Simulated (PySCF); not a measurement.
# Radial density of Cf⁹⁴⁺ (californium, charge +94)

PW91, [He] 2s2, closed-shell 1S. Calculation: PySCF 2.14, in an even-tempered Gaussian basis (17 s from 91 bohr⁻², ratio 2.2; 8 p from 140 bohr⁻², ratio 2.4; 5 d from 410 bohr⁻², ratio 2.4; 5 f from 620 bohr⁻², ratio 2.4; 4 g from 930 bohr⁻², ratio 2.4); the non-relativistic Hamiltonian (point nucleus).

```csv
r (bohr),4πr²ρ (e/bohr)
0.000245,0.4787
0.000412,1.311
0.000693,3.510
0.00116,9.050
0.00196,21.90
0.00330,47.58
0.00554,86.15
0.00932,114.1
0.0157,88.21
0.0264,33.93
0.0444,34.51
0.0746,25.13
0.126,1.990
0.211,0.006305
```

A non-relativistic calculation at this Z misses sizeable relativistic shifts.
